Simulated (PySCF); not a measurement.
CH7AlO, neutral, multiplicity 1. Atoms are numbered in the order given.

```xyz
10

Al     0.6607     0.0906     0.0000
H      1.4002    -0.3090     1.3684
H      1.4002    -0.3090    -1.3684
C     -0.5428     1.6494     0.0000
H     -1.1941     1.6801     0.8911
H      0.0372     2.5903     0.0000
H     -1.1941     1.6801    -0.8911
O     -0.6029    -1.5277     0.0000
H     -0.4794    -2.0921     0.7788
H     -0.4794    -2.0921    -0.7788
```

Geometry: B3LYP-D3(BJ)/def2-SVP.

Calculation: TDA-CAM-B3LYP/def2-SVPD (PySCF).

Vertical excitations. Isolated molecule, no solvent. State labels are in the subgroup Cs.

```tsv
state	symmetry	energy (eV)	λ (nm)	f	main pairs
S1	A'	5.84	212	0.013	HOMO→LUMO 92 %
S2	A"	5.88	211	0.012	HOMO−1→LUMO 93 %
S3	A'	7.04	176	0.084	HOMO→LUMO+1 89 %
S4	A"	7.38	168	0.026	HOMO−1→LUMO+1 85 %
S5	A'	7.60	163	0.099	HOMO→LUMO+3 67 %, HOMO→LUMO+4 21 %
S6	A"	7.68	161	0.004	HOMO−1→LUMO+3 82 %
S7	A"	7.98	155	0.031	HOMO→LUMO+2 93 %
S8	A'	8.05	154	0.075	HOMO−1→LUMO+2 89 %
S9	A"	8.21	151	0.173	HOMO−1→LUMO+4 82 %
S10	A'	8.22	151	0.215	HOMO→LUMO+4 63 %, HOMO→LUMO+3 21 %
T1	A"	5.62	221	0	HOMO−1→LUMO 85 %
T2	A'	5.65	220	0	HOMO→LUMO 85 %
T3	A'	6.66	186	0	HOMO→LUMO+1 76 %
T4	A"	7.01	177	0	HOMO−1→LUMO+1 59 %, HOMO−1→LUMO+4 11 %, HOMO−1→LUMO 10 %
```
Triplets are in the Tamm–Dancoff approximation.
